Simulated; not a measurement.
The numbers below are computed, except where a source is named.
Species: Sc V. Configuration: [Ne] 3s2 3p5. Level of theory: scalar-relativistic Kohn-Sham, SCAN, spin-polarised, spherical densities, finite nucleus; open shells are filled with parallel spins first; meta-GGA in the generalised Kohn-Sham scheme; Fermi nuclear charge, rms radius 3.5459 fm (a radial shooting solver on a logarithmic mesh with Libxc functionals).

Local quantities along the radius. ELF = 1/(1 + alpha^2) is the electron localisation function; alpha = (tau - tau_W)/tau_unif compares the Pauli kinetic energy density with that of the uniform gas (summed over spins); s = |grad rho|/(2 (3 pi^2)^(1/3) rho^(4/3)) is the reduced gradient; r v_xc is r times the local exchange-correlation potential of spin up (hartree bohr, multiplicative part alone); -r V(r) is the screened charge that the Kohn-Sham potential of spin up presents (atomic units). tau is taken from the large components.

r (bohr)    ELF    alpha       s    r v_xc  -r V(r)
0.00303   1.000  0.01389  0.4466  -0.09463    20.84
0.003417  1.000  0.01408  0.4415   -0.1021    20.81
0.003852  1.000  0.01432  0.4375   -0.1105    20.79
0.004309  1.000  0.01460  0.4347   -0.1192    20.76
0.004858  1.000  0.01498  0.4327   -0.1295    20.72
0.005477  1.000  0.01544  0.4317   -0.1410    20.68
0.006176  1.000  0.01600  0.4316   -0.1538    20.64
0.006963  1.000  0.01668  0.4326   -0.1679    20.59
0.007851  1.000  0.01750  0.4346   -0.1834    20.53
0.008852  1.000  0.01848  0.4377   -0.2004    20.46
0.009981  1.000  0.01968  0.4418   -0.2190    20.39
0.01125   1.000  0.02114  0.4472   -0.2392    20.31
0.01259   0.999  0.02281  0.4535   -0.2596    20.22
0.01419   0.999  0.02500  0.4615   -0.2831    20.11
0.016     0.999  0.02773  0.4712   -0.3083    20.00
0.01804   0.999  0.03120  0.4827   -0.3350    19.87
0.02034   0.999  0.03564  0.4963   -0.3632    19.72
0.02293   0.998  0.04142  0.5123   -0.3927    19.56
0.02586   0.998  0.04908  0.5309   -0.4233    19.38
0.02916   0.996  0.05941  0.5526   -0.4547    19.18
0.03287   0.995  0.07365  0.5778   -0.4867    18.97
0.03677   0.992  0.09214  0.6047   -0.5171    18.74
0.04146   0.986   0.1203  0.6374   -0.5505    18.49
0.04674   0.974   0.1619  0.6741   -0.5862    18.21
0.0527    0.952   0.2242  0.7137   -0.6279    17.91
0.05942   0.908   0.3191  0.7540   -0.6848    17.61
0.067     0.823   0.4633  0.7901   -0.7685    17.32
0.07554   0.686   0.6765  0.8127   -0.6505    16.79
0.08517   0.509   0.9813  0.8068   -0.5324    16.24
0.09603   0.364    1.321  0.7563   -0.7778    16.02
0.1074    0.283    1.592  0.6640   -0.5900    15.38
0.1211    0.260    1.689  0.5316   -0.6445    14.91
0.1365    0.300    1.526  0.4044   -0.7179    14.43
0.154     0.402    1.219  0.3209   -0.4732    13.60
0.1736    0.544   0.9147  0.2918   -0.9964    13.51
0.1957    0.685   0.6784  0.3102   -0.9707    12.86
0.2207    0.779   0.5330  0.3606   -0.9750    12.23
0.2488    0.832   0.4501  0.4326    -1.012    11.63
0.2805    0.853   0.4157  0.5235    -1.043    11.06
0.3138    0.846   0.4265  0.6264    -1.071    10.54
0.3538    0.797   0.5050  0.7571    -1.125    10.05
0.3989    0.657   0.7224  0.9007   -0.2291    8.636
0.4497    0.388    1.256   1.009    -1.100    9.014
0.5071    0.170    2.208  0.9737   -0.6177    8.051
0.5717    0.108    2.879  0.7001   -0.7101    7.666
0.6446    0.168    2.228  0.3728   -0.7674    7.245
0.7268    0.401    1.222  0.2465   -0.6395    6.642
0.8195    0.701   0.6538  0.2904    -1.073    6.620
0.9166    0.832   0.4492  0.4024    -1.101    6.259
1.033     0.879   0.3715  0.5542    -1.123    5.920
1.165     0.883   0.3645  0.7387    -1.121    5.631
1.314     0.859   0.4051  0.9747    -1.106    5.405
1.481     0.801   0.4981   1.298    -1.103    5.263
1.67      0.689   0.6725   1.768    -1.012    5.089
1.883     0.496    1.009   2.485   -0.6679    4.700
2.123     0.268    1.652   3.636    0.2501    3.762
2.394     0.097    3.056   5.578   0.09214    3.912
2.677     0.027    6.022   8.726   -0.1035    4.105
3.019     0.005    14.08   14.96   -0.1174    4.118
3.404     0.001    37.88   27.48  -0.07936    4.079
3.838     0.000    119.1   54.66  -0.04160    4.042

On this mesh the ELF has minima near r = 0.12, 0.57 bohr, which separate the shells, and maxima near 0.28 (0.85), 1.2 (0.88).

Timing: the calculation behind this took 0.27 s of wall time on one thread of Intel Xeon Platinum 8259CL. The host was shared, so the time is rough.
